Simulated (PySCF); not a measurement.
C$_{3}$H$_{9}$SeSi, charge -1, singlet, at a GFN2-xTB geometry (a state made from the parent by changing its charge). Base run: HF/3-21G (PySCF).

Here is a job for PySCF.
```python
from pyscf import gto, scf

mol = gto.M(
    atom='''
C    -0.77180922    1.32235238   -1.69682525
Si   -0.17134607   -0.17478338   -0.66996547
C     1.29729899   -0.92123172   -1.64069152
C    -1.57418854   -1.47085701   -0.76290977
Se    0.35722148    0.36438758    1.39674088
H    -1.02854891    1.03855189   -2.71440019
H    -1.64817593    1.76962183   -1.23853508
H    -0.00077427    2.08494746   -1.74212742
H     1.66046526   -1.81801787   -1.14877354
H     1.01906987   -1.18173069   -2.65884947
H     2.12079845   -0.21552517   -1.68457037
H    -1.82259483   -1.72564766   -1.79018422
H    -2.47090046   -1.09441245   -0.28093915
H    -1.28383199   -2.38157951   -0.24873466
''',
    basis='3-21g',
    charge=-1,
    verbose=4,
)

mf = scf.RHF(mol)
mf.kernel()
```

The base run was repeated with changes; each row names its change, and settings that it needs were set with it.

| change | ΔE vs base (mEh) | fitting functions |
|---|---|---|
| base | 0.000 | - |
| auxbasis = cc-pvtz-jkfit | 0.536 | 835 |
| auxbasis = def2-tzvp-ri | -1973.7 | 635 |
| auxbasis = cc-pvdz-jkfit | 652.6 | 700 |
| auxbasis = autoaux | -0.305 | 653 |
| auxbasis = cc-pvqz-jkfit | 0.493 | 1143 |
| exchange = seminumerical (SGX) (with mf = sgx.sgx_fit(mf, auxbasis='def2-universal-jfit'); with mf.with_df.dfj = True) | -5.168 | 355 |
| auxbasis = def2-universal-jfit | 24879.4 | 355 |
| only_dfj = on; auxbasis = def2-universal-jfit | -5.048 | 355 |
| auxbasis = even-tempered beta=3.0 | -27.428 | 346 |

A fitting set is made for a task (jfit for Coulomb, jkfit for Coulomb and exchange, ri for correlation) and for a family of orbital bases.
